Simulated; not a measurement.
Reactions of CH$_{3}$FMoOS, SMILES `[CH3][Mo](=[O])([F])=[S]`.

Computed with an electronic-structure code on PBE0-D4/def2-TZVP structures; ΔE is electronic, products minus reactants. CCSD(T)/CBS adds triple-zeta CCSD(T) − MP2 to the extrapolated MP2 energy (def2 sets, frozen cores). This one scheme is used for every species. Functionals use def2-TZVPP. B3LYP here is the variant with VWN-RPA as its local correlation; programs differ in this. def2 core potentials past Kr. For Mo outer-core shells are correlated without core-valence functions, which leaves a few kJ/mol of doubt a bond. One conformer a species, not always the lowest.

```json
{"reaction": "`[CH3][Mo](=[O])([F])=[S]` + HCl → `[CH3][Mo](=[O])(=[S])[Cl]` + H–F", "CCSD(T)/CBS(def2) (kJ/mol)": "?"}
{"reaction": "`[CH3][Mo](=[O])([F])=[S]` + H₂O → `[O]=[Mo]([OH])([F])=[S]` + CH₄", "CCSD(T)/CBS(def2) (kJ/mol)": "-89"}
{"reaction": "`[CH3][Mo](=[O])([F])=[S]` + H₂O → `[CH3][Mo](=[O])([OH])=[S]` + H–F", "CCSD(T)/CBS(def2) (kJ/mol)": "19"}
{"reaction": "`[CH3][Mo](=[O])([F])=[S]` + H–F → `[O]=[Mo]([F])([F])=[S]` + CH₄", "CCSD(T)/CBS(def2) (kJ/mol)": "-106"}
{"reaction": "`[CH3][Mo](=[O])([F])=[S]` + NH₃ → `[CH3][Mo]([NH2])(=[O])=[S]` + H–F", "CCSD(T)/CBS(def2) (kJ/mol)": "35"}
{"reaction": "`[CH3][Mo](=[O])([F])=[S]` + NH₃ → `[NH2][Mo](=[O])([F])=[S]` + CH₄", "CCSD(T)/CBS(def2) (kJ/mol)": "?"}
```

(1) Fill in the missing values. (Estimate.)

Largest T1 diagnostic: 0.025, for `[CH3][Mo](=[O])([F])=[S]`, so its coupled-cluster energy is less sure.

Results:

(1) The program gave: `[CH3][Mo](=[O])([F])=[S]` + HCl → `[CH3][Mo](=[O])(=[S])[Cl]` + H–F: -19.7 kJ/mol; `[CH3][Mo](=[O])([F])=[S]` + NH₃ → `[NH2][Mo](=[O])([F])=[S]` + CH₄: -80.4 kJ/mol.

Wall times of runs on species here (2 to 10 atoms): PBE0-D4/def2-TZVPP single point (12 runs), 0.15 to 6 s each on 2 to 4 threads; PBE0-D4/def2-TZVP vibrational analysis (12 runs), 0.8 s to 2.9 min each on 2 to 4 threads, plus one NVIDIA H100 GPU for one of the runs. They ran on various AMD EPYC, Arm Neoverse and Intel Xeon processors (where recorded). Some hosts and some GPUs were shared, and the program was a development build.
